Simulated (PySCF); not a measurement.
States of one metal complex from SC-NEVPT2 in the d shell, PySCF, above the ground state:

| 2S+1 | degeneracy | energy / cm⁻¹ | f (electric dipole) |
| --- | --- | --- | --- |
| 5 | 1 | 0 | – |
| 5 | 1 | 463 | 0 |
| 5 | 2 | 4233 | 5.2e-05 |
| 5 | 1 | 5697 | 1.7e-04 |
| 3 | 1 | 16440 | – |
| 3 | 2 | 17653 | – |
| 3 | 2 | 19913 | – |
| 3 | 1 | 20455 | – |
| 3 | 1 | 20573 | – |
| 3 | 1 | 20700 | – |
| 3 | 1 | 21450 | – |
| 3 | 2 | 22034 | – |

Question: Which of these complexes, all computed at model or optimised geometries, gave the data?
A. [Fe(NCO)4]2- (d6, tetrahedral)
B. [Cr(SH)4]2- (d4, square planar)
C. [CrCl3]- (d4, trigonal planar)
D. [Mn(CN)5]2- (d4, trigonal bipyramidal)

Answer: A. [Fe(NCO)4]2- (d6, tetrahedral) has 5A1 (from 5E), then 5B1 (from 5E) at 463, 5E (from 5T2) at 4233 cm⁻¹ (NEVPT2). The others: [Cr(SH)4]2- (d4, square planar) has 5Bg, then 5Eg at 16552, 3Eg at 16632 cm⁻¹ (NEVPT2); [CrCl3]- (d4, trigonal planar) has 5E', then 5E'' at 6095, 5A1' at 7377 cm⁻¹ (NEVPT2); [Mn(CN)5]2- (d4, trigonal bipyramidal) has 5A1', then 3A2'' at 15251, 3A1'' at 15730 cm⁻¹ (NEVPT2).

The d shell alone is too small an active space for [Mn(CN)5]2- (an active orbital has only 0.68 squared overlap with the free ion's shell): its levels, fitted parameters, g values and moments show what this model gives and aren't sound predictions.

On [Fe(NCO)4]2-: NEVPT2 lifts 5E (from 5T2) from 3621 to 4233 cm⁻¹; on the d shell alone such lifts tend to overshoot.

Cost: 4 timed runs behind this (inputs of 4 to 13 atoms) needed 8.4 to 37 s of wall time each, on one thread of various Arm Neoverse and Intel Xeon processors. The hosts were shared with other jobs, which can slow a run.
